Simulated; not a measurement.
Species: Ca. Configuration: [Ar] 4s2. All-electron calculation, Dirac Kohn-Sham, PBE, spin-unpolarised, spherical densities, point nucleus. Program: a radial shooting solver on a logarithmic mesh with Libxc functionals.

Unscreened Slater integrals over Kohn-Sham orbitals (cm^-1). Large and small components are both included. Empty in this configuration: 3d3/2.

\begin{tabular}{lr}
integral & value \\ \hline
F0(4s1/2,4s1/2) & 49300 \\
F0(4s1/2,3p3/2) & 63565 \\
G1(4s1/2,3p3/2) & 3733.9 \\
F0(4s1/2,3p1/2) & 63597 \\
G1(4s1/2,3p1/2) & 3695.6 \\
F0(4s1/2,3s1/2) & 64025 \\
G0(4s1/2,3s1/2) & 2486.4 \\
F0(4s1/2,3d3/2) & 58247 \\
G2(4s1/2,3d3/2) & 14325 \\
F0(3p3/2,3p3/2) & 155950 \\
F2(3p3/2,3p3/2) & 78170 \\
F0(3p3/2,3p1/2) & 156430 \\
G2(3p3/2,3p1/2) & 78387 \\
F0(3p3/2,3s1/2) & 163040 \\
G1(3p3/2,3s1/2) & 108120 \\
F0(3p3/2,3d3/2) & 113210 \\
F2(3p3/2,3d3/2) & 48267 \\
G1(3p3/2,3d3/2) & 59072 \\
G3(3p3/2,3d3/2) & 34772 \\
F0(3p1/2,3p1/2) & 156920 \\
F0(3p1/2,3s1/2) & 163590 \\
G1(3p1/2,3s1/2) & 108560 \\
F0(3p1/2,3d3/2) & 113440 \\
G1(3p1/2,3d3/2) & 59060 \\
F0(3s1/2,3s1/2) & 171140 \\
F0(3s1/2,3d3/2) & 116710 \\
G2(3s1/2,3d3/2) & 42782 \\
F0(3d3/2,3d3/2) & 89257 \\
F2(3d3/2,3d3/2) & 37828 \\
\end{tabular}

Cost: the run behind this took 0.14 s on one thread (processor not recorded).
